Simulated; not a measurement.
Reactions of CH₄FIOSi, SMILES `O[SiH](I)CF`.

Gas-phase electronic energies from the program, PBE0-D4/def2-TZVP geometries. CCSD(T)/CBS adds triple-zeta CCSD(T) − MP2 to the extrapolated MP2 energy (def2 sets, frozen cores). Elements past krypton have def2 core potentials. For Br, Ge, I, In, K outer-core shells are correlated without core-valence functions, which leaves a few kJ/mol of doubt a bond. Scalar relativity is left out up to krypton. Each species was taken in one conformer, which may not be the lowest.

```json
{"reaction": "`O[SiH](I)CF` + `F[CH2][AlH2]` → `O[SiH]([AlH2])CF` + `FCI`", "MP2/CBS(def2) (kcal/mol)": "36.3", "CCSD(T)/CBS(def2) (kcal/mol)": "33.0"}
{"reaction": "`O[SiH](I)CF` + `CC(=N)CBr` → `C[SiH](I)CF` + `N=C(O)CBr`", "MP2/CBS(def2) (kcal/mol)": "19.1", "CCSD(T)/CBS(def2) (kcal/mol)": "18.7"}
{"reaction": "`O[SiH](I)CF` + `[OH][Al]([F])[SH]` → `O[SiH](F)I` + `[OH][Al]([SH])[CH2]F`", "MP2/CBS(def2) (kcal/mol)": "11.5", "CCSD(T)/CBS(def2) (kcal/mol)": "10.9"}
{"reaction": "`O[SiH](I)CF` + `[OH][K]` → `O[SiH](O)CF` + `[K][I]`", "MP2/CBS(def2) (kcal/mol)": "-44.8", "CCSD(T)/CBS(def2) (kcal/mol)": "-46.8"}
{"reaction": "`O[SiH](I)CF` + `[OH][InH][Cl]` → `FC[SiH2]I` + `[OH][In]([OH])[Cl]`", "MP2/CBS(def2) (kcal/mol)": "21.0", "CCSD(T)/CBS(def2) (kcal/mol)": "20.9"}
{"reaction": "`O[SiH](I)CF` + `B[N]([GeH3])C=C` → `C=C[SiH](O)I` + `B[N]([GeH3])CF`", "MP2/CBS(def2) (kcal/mol)": "-5.4", "CCSD(T)/CBS(def2) (kcal/mol)": "-5.6"}
{"reaction": "`O[SiH](I)CF` + `CC(O)F` → `C[SiH](O)I` + `OC(F)CF`", "MP2/CBS(def2) (kcal/mol)": "-6.9", "CCSD(T)/CBS(def2) (kcal/mol)": "-6.7"}
{"reaction": "`O[SiH](I)CF` + `C[SiH](Cl)CCl` → `C[SiH](O)CF` + `ClC[SiH](Cl)I`", "MP2/CBS(def2) (kcal/mol)": "2.8", "CCSD(T)/CBS(def2) (kcal/mol)": "3.1"}
{"reaction": "`O[SiH](I)CF` + `CCO` → `CC(O)CF` + `O[SiH2]I`", "MP2/CBS(def2) (kcal/mol)": "-1.4", "CCSD(T)/CBS(def2) (kcal/mol)": "-1.6"}
{"reaction": "`O[SiH](I)CF` + `C=C(F)F` → `FCC=C(F)F` + `O[SiH2]I`", "MP2/CBS(def2) (kcal/mol)": "4.0", "CCSD(T)/CBS(def2) (kcal/mol)": "3.9"}
```

Largest T1 diagnostic: 0.016, for `[OH][In]([OH])[Cl]`.

Wall times of runs on species here (2 to 13 atoms): PBE0-D4/def2-TZVP relaxation (30 runs), 4.8 s to 1.9 min each on 2 to 4 threads, plus one NVIDIA H100 GPU for 2 of the runs; PBE0-D4/def2-TZVP vibrational analysis (18 runs), 11 s to 3.9 min each on 2 to 4 threads. They ran on various AMD EPYC, Arm Neoverse and Intel Xeon processors (where recorded). Some hosts and some GPUs were shared, so the times are rough. The program was a development build.
